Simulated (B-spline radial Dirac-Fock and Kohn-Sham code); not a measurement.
**X-ray emission lines of Cm⁴²⁺**

System: the Cm⁴²⁺ ion, configuration [Kr] 4d10 4f8.

Input file task.json (cfg lists n, l and occupation; rrms is the nuclear radius in fm):

```json
{"items": [{
  "Z": 96,
  "q": 42,
  "cfg": [[1, 0, 2], [2, 0, 2], [2, 1, 6], [3, 0, 2], [3, 1, 6], [3, 2, 10], [4, 0, 2], [4, 1, 6], [4, 2, 10], [4, 3, 8]],
  "A": 247,
  "rrms": 5.8153,
  "do": ["binding"]
}]}
```

Command: `python xray_run.py task.json out`

These are calculated numbers from a radial finite-basis atomic code; the model is Dirac-Fock energy differences between relaxed states, corrected for Breit and QED terms. A line energy is the difference of two single-hole energies; the list is a selection of electric-dipole transitions between resolved j subshells. Electron correlation is not included.

| line | energy (eV) | wavelength (Å) |
| --- | --- | --- |
| Kβ2' | 127223.8 | 0.097454 |
| Kβ2'' | 126899.6 | 0.097703 |
| Kβ1 | 123443.9 | 0.10044 |
| Kβ3 | 122333.0 | 0.10135 |
| Kα1 | 109276.8 | 0.11346 |
| Kα2 | 104591.3 | 0.11854 |
| Lγ3 | 23509.1 | 0.52739 |
| Lγ2 | 23184.9 | 0.53476 |
| Lγ1 | 22918.5 | 0.54098 |
| Lγ5 | 22126.9 | 0.56033 |
| Lβ3 | 19729.2 | 0.62843 |
| Lβ1 | 19461.8 | 0.63706 |
| Lβ4 | 18618.3 | 0.66593 |
| Lβ2 | 18294.2 | 0.67772 |
| Lβ15 | 18233.0 | 0.68000 |
| Lβ6 | 17441.4 | 0.71086 |
| Lη | 17346.7 | 0.71474 |
| Lα1 | 14993.9 | 0.82690 |
| Lα2 | 14776.3 | 0.83907 |
| Lℓ | 12661.2 | 0.97924 |
| M1-N3 | 5285.7 | 2.3456 |
| M2-N4 | 5176.9 | 2.3950 |
| M1-N2 | 4961.5 | 2.4989 |
| M2-N1 | 4385.2 | 2.8273 |
| Mγ | 4127.2 | 3.0041 |
| M3-N4 | 4065.9 | 3.0493 |
| M3-N1 | 3274.3 | 3.7866 |
| M4-N3 | 3170.6 | 3.9104 |
| Mζ1 | 2953.1 | 4.1984 |
| Mζ2 | 2846.4 | 4.3558 |
